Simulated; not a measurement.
The numbers below are computed, except where a source is named.
The erbium ion Er3+, 65 electrons, occupied as [Kr] 4d10 4f11 5s1 5p6 5f1 (not the ground configuration). Level of theory: Dirac Kohn-Sham, exchange-only B88, spin-unpolarised, spherical densities, finite nucleus; open shells fill j = l - 1/2 first; Fermi nuclear charge, rms radius 5.2516 fm (a radial shooting solver on a logarithmic mesh with Libxc functionals).

Unscreened Slater integrals over Kohn-Sham orbitals (hartree). Large and small components are both included. Empty in this configuration: 5d3/2.

| integral | value |
|---|---|
| F0(5f5/2,5f5/2) | 0.21058 |
| F2(5f5/2,5f5/2) | 0.11283 |
| F4(5f5/2,5f5/2) | 0.074664 |
| F0(5f5/2,4f7/2) | 0.27628 |
| F2(5f5/2,4f7/2) | 0.027475 |
| F4(5f5/2,4f7/2) | 0.010067 |
| G2(5f5/2,4f7/2) | 0.0095058 |
| G4(5f5/2,4f7/2) | 0.0067286 |
| G6(5f5/2,4f7/2) | 0.0050338 |
| F0(5f5/2,4f5/2) | 0.27645 |
| F2(5f5/2,4f5/2) | 0.027058 |
| F4(5f5/2,4f5/2) | 0.0099156 |
| G0(5f5/2,4f5/2) | 0.010093 |
| G2(5f5/2,4f5/2) | 0.0094990 |
| G4(5f5/2,4f5/2) | 0.0067053 |
| F0(5f5/2,5p3/2) | 0.26742 |
| F2(5f5/2,5p3/2) | 0.057539 |
| G2(5f5/2,5p3/2) | 0.017789 |
| G4(5f5/2,5p3/2) | 0.012350 |
| F0(5f5/2,5d3/2) | 0.26120 |
| F2(5f5/2,5d3/2) | 0.083985 |
| G1(5f5/2,5d3/2) | 0.065208 |
| G3(5f5/2,5d3/2) | 0.039933 |
| F0(4f7/2,4f7/2) | 1.2273 |
| F2(4f7/2,4f7/2) | 0.57881 |
| F4(4f7/2,4f7/2) | 0.36217 |
| F6(4f7/2,4f7/2) | 0.26027 |
| F0(4f7/2,4f5/2) | 1.2360 |
| F2(4f7/2,4f5/2) | 0.58321 |
| F4(4f7/2,4f5/2) | 0.36499 |
| G2(4f7/2,4f5/2) | 0.58162 |
| G4(4f7/2,4f5/2) | 0.36405 |
| G6(4f7/2,4f5/2) | 0.26165 |
| F0(4f7/2,5p3/2) | 0.75901 |
| F2(4f7/2,5p3/2) | 0.25647 |
| G2(4f7/2,5p3/2) | 0.12865 |
| G4(4f7/2,5p3/2) | 0.10048 |
| F0(4f7/2,5d3/2) | 0.59278 |
| F2(4f7/2,5d3/2) | 0.15550 |
| G3(4f7/2,5d3/2) | 0.060683 |
| G5(4f7/2,5d3/2) | 0.046291 |
| F0(4f5/2,4f5/2) | 1.2449 |
| F2(4f5/2,4f5/2) | 0.58777 |
| F4(4f5/2,4f5/2) | 0.36793 |
| F0(4f5/2,5p3/2) | 0.76103 |
| F2(4f5/2,5p3/2) | 0.25426 |
| G2(4f5/2,5p3/2) | 0.12533 |
| G4(4f5/2,5p3/2) | 0.098274 |
| F0(4f5/2,5d3/2) | 0.59379 |
| F2(4f5/2,5d3/2) | 0.15353 |
| G1(4f5/2,5d3/2) | 0.071918 |
| G3(4f5/2,5d3/2) | 0.058993 |
| F0(5p3/2,5p3/2) | 0.63036 |
| F2(5p3/2,5p3/2) | 0.34128 |
| F0(5p3/2,5d3/2) | 0.52980 |
| F2(5p3/2,5d3/2) | 0.26535 |
| G1(5p3/2,5d3/2) | 0.32018 |
| G3(5p3/2,5d3/2) | 0.19842 |
| F0(5d3/2,5d3/2) | 0.46870 |
| F2(5d3/2,5d3/2) | 0.24750 |

Time and hardware: the calculation behind this took 0.15 s on one thread (processor not recorded).
